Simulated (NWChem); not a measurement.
|  | SMILES | formula | geometry optimised at |
|---|---|---|---|
| A | [CH3][W](=[O])([F])=[S] | CH3FOSW | PBE0/def2-SVP |
| B | N#CCC[SiH3] | C3H7NSi | PBE0/def2-SVP |
| C | [I][Al]([OH])[I] | AlHOI2 | PBE-D3(BJ)/def2-SVP |
| D | O[SiH2]/C=C/Cl | C2H5ClOSi | PBE0/def2-SVP |

Q: Rank by dipole moment, lowest first, as NWChem gives it at r2SCAN/def2-SVP; def2 core potentials past Kr. Flexible species stand in one conformer each, which need not be the lowest.

A: D (1.21 D), C (1.64 D), A (2.79 D), B (3.89 D)
